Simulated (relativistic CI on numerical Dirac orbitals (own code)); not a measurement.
# Es⁷⁺: computed level list

These numbers are calculated, not measured: Dirac-Coulomb-Breit CI, KLI orbitals optimised for each configuration, model QED, unscaled Slater integrals (own radial code, finite nucleus).

CI space (outside the closed core [Xe] 4f14 5d10): 5f6 6s2 6p6, 5f8 6s2 6p4, 5f5 6s2 6p6 6d, 5f5 6s2 6p6 7s, 5f8 6p6, 5f7 6s 6p6, 5f4 6s2 6p6 7s2, 5f5 6s2 6p6 7d. Levels of other configurations are missing.

The lowest level is 5f6 6s2 6p6 5D_0, with 42 % of that term; Hund's rules for 5f6 6s2 6p6 give 7F with J = 0, of which the calculation keeps J, while another term leads.

```csv
No.,Configuration,Term,J,E (eV),%,Lifetime (s),jj configuration (%)
1,5f6 6s2 6p6,5D,0,0.0000,42,,5f5/2^6 (72)
2,5f6 6s2 6p6,7F,1,0.8288,57,5.20e-02,5f5/2^5 5f7/2 (75)
3,5f6 6s2 6p6,7F,2,1.5410,73,5.97e-02,5f5/2^4 5f7/2^2 (58)
4,5f6 6s2 6p6,7F,3,2.1114,79,1.11e-01,5f5/2^4 5f7/2^2 (44)
5,5f6 6s2 6p6,7F,4,2.5735,78,2.32e-01,5f5/2^4 5f7/2^2 (38)
6,5f6 6s2 6p6,7F,0,2.9164,53,3.83e-03,5f5/2^4 5f7/2^2 (51)
7,5f6 6s2 6p6,7F,5,2.9244,72,7.08e-01,5f5/2^4 5f7/2^2 (37)
8,5f6 6s2 6p6,7F,6,3.0520,51,2.99e+01,5f5/2^5 5f7/2 (34)
9,5f6 6s2 6p6,5D,1,4.0401,38,4.41e-03,5f5/2^4 5f7/2^2 (35)
10,5f6 6s2 6p6,5L,6,4.2349,33,3.54e-02,5f5/2^5 5f7/2 (50)
11,5f6 6s2 6p6,5G,2,4.8745,36,7.17e-03,5f5/2^5 5f7/2 (47)
12,5f6 6s2 6p6,5D,2,5.0407,62,5.82e-03,5f5/2^4 5f7/2^2 (51)
13,5f6 6s2 6p6,5H,3,5.1152,27,7.84e-03,5f5/2^5 5f7/2 (48)
14,5f6 6s2 6p6,5L,7,5.2730,55,2.92e-02,5f5/2^4 5f7/2^2 (84)
15,5f6 6s2 6p6,5H,5,5.2857,22,8.95e-03,5f5/2^4 5f7/2^2 (48)
16,5f6 6s2 6p6,5H,4,5.3841,27,8.43e-03,5f5/2^5 5f7/2 (36)
17,5f6 6s2 6p6,5L,6,5.6098,29,9.64e-03,5f5/2^4 5f7/2^2 (43)
18,5f6 6s2 6p6,5D,3,5.8192,45,2.10e-02,5f5/2^4 5f7/2^2 (48)
19,5f6 6s2 6p6,5L,8,5.9000,62,1.69e-01,5f5/2^4 5f7/2^2 (55)
20,5f6 6s2 6p6,5L,10,6.0917,43,,5f5/2^4 5f7/2^2 (75)
21,5f6 6s2 6p6,5G,4,6.1143,29,3.80e-02,5f5/2^4 5f7/2^2 (38)
22,5f6 6s2 6p6,5G,2,6.2752,33,6.72e-03,5f5/2^4 5f7/2^2 (47)
23,5f6 6s2 6p6,5L,9,6.2806,66,7.40e-01,5f5/2^3 5f7/2^3 (45)
24,5f6 6s2 6p6,5G,5,6.3173,17,1.60e-02,5f5/2^4 5f7/2^2 (39)
25,5f6 6s2 6p6,5D,0,6.3229,57,3.24e-03,5f5/2^3 5f7/2^3 (47)
26,5f6 6s2 6p6,5G,3,6.4597,38,4.70e-03,5f5/2^3 5f7/2^3 (41)
27,5f6 6s2 6p6,5H,7,6.5359,37,2.12e-02,5f5/2^3 5f7/2^3 (65)
28,5f6 6s2 6p6,5I,4,6.6717,22,2.05e-02,5f5/2^4 5f7/2^2 (66)
29,5f6 6s2 6p6,5H,3,6.7066,34,4.84e-03,5f5/2^3 5f7/2^3 (51)
30,5f6 6s2 6p6,5K,6,6.7457,21,1.08e-02,5f5/2^4 5f7/2^2 (58)
```

Energies count from the lowest computed level; lifetimes are radiative, by E1, M1, E2 decay to levels of this space only; some are left blank where a channel outside the calculation adds to the decay or the decay crosses a small, uncertain gap. Filled j subshells are mostly left out of the jj labels.

The mean weight of the leading LS term, summed over parents, in these 30 levels is 45 %, and that of the leading jj configuration (from the same eigenvectors) 51 %.

At this charge configurations can still be misplaced by up to about 7 % of their energy. Terms inside the open d or f shell come out 10 to 20 % too wide with unscaled integrals. Levels and lines within the n = 5 or 6 shells can be off by up to 10 % or somewhat more, and those that change n by about 2 %, since core polarisation is missing.

LS names give the leading component of a level, which can be under half, so a name can repeat, a term be missing and a line seem to break the LS rules.

Run time: the run behind this took 25 s of wall time on one thread (processor not recorded).
